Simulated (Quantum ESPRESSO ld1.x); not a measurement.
Problem. Species: Rn3+. Configuration: [Hg] 6p3 (the NIST ground configuration). Calculated with ld1.x of Quantum ESPRESSO 7.5: Dirac Kohn-Sham, PW91, spin-unpolarised, spherical densities, point nucleus; open shells fill j = l - 1/2 first.

Spin-orbit splittings of the eigenvalues, e(l+1/2) - e(l-1/2), with zeta = 2 splitting/(2l+1) and mean radii in bohr:

shell  occ.  splitting (eV)  zeta (eV)  <r> j=l-1/2  <r> j=l+1/2
2p        6            2752       1835      0.05102      0.06045
3p        6           622.5      415.0       0.1532       0.1703
3d       10           130.3      52.11       0.1475       0.1526
4p        6           156.5      104.3       0.3563       0.3915
4d       10           29.14      11.66       0.3924       0.4033
4f       14               ?          ?       0.4043       0.4101
5p        6           32.78      21.85       0.8109       0.8948
5d       10           4.460      1.784        1.052        1.086
6p        3           4.790      3.193        2.018        2.234

Estimate the 4f splitting.

Solution. 7.044 eV (zeta = 2.013 eV).

The run behind this took 0.87 s of wall time on one thread (processor not recorded).
